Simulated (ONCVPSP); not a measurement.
## LDA (Perdew-Wang 92) ONCV dataset for S (Z = 16), scalar-relativistic all-electron reference.

ONCVPSP 4.0.1 input, shortened (lines: element, Z, core and valence counts, functional; n l f; lmax; l rc ep ncon nbas qcut; lloc lpopt rc5 dvloc0; l nproj debl; icmod fcfact rcfact), LDA (Perdew-Wang 92), scalar-relativistic:

```
  S 16.00    3    2  -001012      upf
    1    0    2.00
    2    0    2.00
    2    1    6.00
    3    0    1.50
    3    1    4.50
    2
    0    1.00    0.00    4    9    6.20
    1    1.25    0.00    4    7    6.80
    2    1.30    0.46    4    8    6.20
    4    1    0.85    0.00
    0    2    3.00
    1    1    1.60
    2    1    0.90
    3    3.75    1.65
```

All-electron outer shells of the reference configuration (LDA (PZ), scalar-relativistic, ld1.x):

```csv
shell,level (eV),outermost node (bohr),outermost maximum (bohr)
2s,-211.50,0.13,0.39
2p,-157.21,–,0.33
3s,-17.63,0.60,1.40
3p,-7.39,0.58,1.59
```

Problem. Is a potential produced?

Solution. No. ONCVPSP 4.0.1 stopped with "optimize: ERROR ps0norm > uunorm, code will stop": the continuity conditions at rc already need more norm inside rc than the all-electron wave has, so norm conservation cannot be met. It happened in the s channel.

The ONCVPSP run behind this lasted 0.38 s of wall time on one thread (processor not recorded).
